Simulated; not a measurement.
Ni(CO)4 (NiC₄O₄), 9 atoms. Hardware: 4 threads of AMD EPYC 9R45 on a shared host.

Correlated methods freeze 13 core orbitals; core or outer-core shells of Ni are correlated, in sets that lack core-valence functions.

How many basis functions does each of these runs have, and roughly what does it cost? MP2/def2-TZVP, charge 0 singlet, energy, from earlier orbitals; B2PLYP/def2-TZVP, charge 0 singlet, energy, from earlier orbitals; PBE-D4/def2-TZVP, charge 1 doublet at the geometry of the charge 0 singlet, energy, from earlier orbitals; BHLYP-D4/def2-TZVP, charge 0 singlet, energy, from earlier orbitals; ωB97X-V/def2-TZVP, charge 1 doublet at the geometry of the charge 0 singlet, energy, from earlier orbitals; CCSD(T)/def2-SVP, charge 1 doublet at the geometry of the charge 0 singlet, energy, from earlier orbitals; LDA (SPW92)/def2-TZVP, charge 0 singlet, energy, from earlier orbitals; PBE0-D4/def2-SVP, charge 0 singlet, energy, from earlier orbitals; PBE0-D4/def2-TZVP, charge 0 singlet, energy and forces, from earlier orbitals; PBE0-D4/def2-TZVP, charge 0 triplet at the geometry of the charge 0 singlet, energy; PBE-D4/def2-SVP, charge 0 singlet, relaxation, 3 steps; CAM-B3LYP-D4/def2-TZVP, charge 0 singlet, energy, from earlier orbitals.

Other jobs shared the machine, so times can vary by a factor of up to 3. A dash marks memory too small to be measured apart from the calling script's.

```
                                                                                                       run  functions  fitting or Cholesky vectors  wall time  peak host memory (GiB)
                                    LDA (SPW92)/def2-TZVP, charge 0 singlet, energy, from earlier orbitals        293                         1771      0.8 s                       –
                                         PBE0-D4/def2-SVP, charge 0 singlet, energy, from earlier orbitals        143                         1420     0.85 s                       –
                                                    PBE-D4/def2-SVP, charge 0 singlet, relaxation, 3 steps        143                         1596      1.6 s                       –
                                       BHLYP-D4/def2-TZVP, charge 0 singlet, energy, from earlier orbitals        293                         2158      2.4 s                     1.2
                                   CAM-B3LYP-D4/def2-TZVP, charge 0 singlet, energy, from earlier orbitals        293                         1836      2.4 s                     1.2
                             PBE0-D4/def2-TZVP, charge 0 singlet, energy and forces, from earlier orbitals        293                         1862      3.5 s                     1.1
                                         B2PLYP/def2-TZVP, charge 0 singlet, energy, from earlier orbitals        293                         2056      3.8 s                    0.98
                                            MP2/def2-TZVP, charge 0 singlet, energy, from earlier orbitals        293                         2056      4.3 s                       1
 PBE-D4/def2-TZVP, charge 1 doublet at the geometry of the charge 0 singlet, energy, from earlier orbitals        293                         1771        6 s                     1.1
                       PBE0-D4/def2-TZVP, charge 0 triplet at the geometry of the charge 0 singlet, energy        293                         1862       19 s                     2.1
ωB97X-V/def2-TZVP, charge 1 doublet at the geometry of the charge 0 singlet, energy, from earlier orbitals        293                         1836       29 s                     2.5
 CCSD(T)/def2-SVP, charge 1 doublet at the geometry of the charge 0 singlet, energy, from earlier orbitals        143                         1420       83 s                     3.8
```
